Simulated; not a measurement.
Consider the adduct formation: `C[O][Au]` + NH₃ → `C[O][Au-][NH3+]`.

Computed with an electronic-structure code on PBE0-D4/def2-TZVP structures; ΔE is electronic, products minus reactants. CCSD(T)/CBS is the MP2 limit (def2-TZVPP, def2-QZVPP) plus CCSD(T) − MP2 in def2-TZVPP, frozen cores. This one scheme is used for every species. Functionals use def2-TZVPP. Elements past krypton have def2 core potentials. For Au outer-core shells are correlated without core-valence functions, which leaves a few kJ/mol of doubt a bond. Each species was taken in one conformer, which may not be the lowest.

CCSD(T)/CBS gives -2.07 eV.

Task: Another level gave -1.98 eV. Which?
A. BLYP/def2-TZVPP
B. RPA@PBE/def2-TZVPP
C. CCSD/def2-TZVPP
D. PBE/def2-TZVPP

Result: C. CCSD/def2-TZVPP -1.98, PBE -1.85, BLYP -1.60, RPA@PBE/def2-TZVPP -1.79 eV.

Largest T1 diagnostic among the species: 0.033, so the coupled-cluster value is less sure than usual.

In def2-TZVPP, CCSD(T) changes the Hartree–Fock value by −0.48 eV (the triples alone add −0.04 eV) and MP2 changes it by −0.76 eV. The D4 term adds −0.09 eV with B3LYP and −0.05 eV with PBE0; it sums over pairs of atoms, weighted by their polarisabilities, and B3LYP, whose exchange is more repulsive, gets the larger term. From PBE to PBE0 (25 % exact exchange), in def2-TZVPP and without D4, ΔE moves by −0.09 eV.

B3LYP here is the variant with VWN-RPA as its local correlation; programs differ in this.

CCSD(T)/CBS has its own doubt, a few kJ/mol and more with outer-core shells, so smaller differences from it don't rank the levels.

Wall-clock times of runs on species here (4 to 10 atoms): PBE0-D4/def2-TZVPP single point (3 runs), 0.46 to 1.4 s each on 2 to 4 threads; MP2/def2-QZVPP single point (2 runs), 9 s each on 2 to 4 threads; CCSD(T)/def2-QZVPP single point, 10 s on 2 threads; PBE0-D4/def2-TZVP vibrational analysis (3 runs), 7.5 to 56 s each on 2 to 4 threads. They ran on AMD EPYC 7R13 or Intel Xeon Platinum 8488C (where recorded). Some hosts were shared with other jobs. The program was a development build.
